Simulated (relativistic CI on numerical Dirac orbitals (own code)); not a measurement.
Method of calculation: Dirac-Coulomb-Breit CI, KLI orbitals optimised for each configuration, QED by a radiative potential, unscaled Slater integrals (own radial code, finite nucleus).

The strongest absorption lines from the ground level of an ion, among the configurations computed and to levels below about 5690 eV (vacuum wavelength in nm, gf): 0.23652 (1.4), 0.23662 (0.87), 0.23669 (0.47), 0.42889 (1.2), 0.43857 (1.2), 1.2854 (0.85), 1.2902 (0.55), 1.2912 (1.3).

(1) Which ion is it?
A. Hs XCI
B. Mc XCVI
C. Hs LXXXVII
D. Hs LXXXIX

## Answers

(1) D. Hs LXXXIX has 20 electrons and the ground level 3s2 3p6 3d2 3F_2; the strongest line goes to 3s2 3p5 3d2 4s 3G°_3. The pattern of lines fixes the number of electrons, and along that sequence the line energies rise steadily with the charge (about as its square where n changes within one kind of shell, about linearly where n is kept but much faster in heavy ions where fine structure, which grows about as Z⁴, sets the gap, and irregularly where shells cross), which fixes Z. Configurations outside the model, such as inner-shell arrays, can give stronger lines. At this charge energies of transitions that change n are usually good to better than 1 %, and those within a shell (Δn = 0) to a few per cent.

LS names give the leading component of a level, which can be under half, so a name can repeat, a term be missing and a line seem to break the LS rules.

Time and hardware: the run behind this took 1.4 s of wall time on one thread of Arm Neoverse N1. The host was shared, so the time is rough.
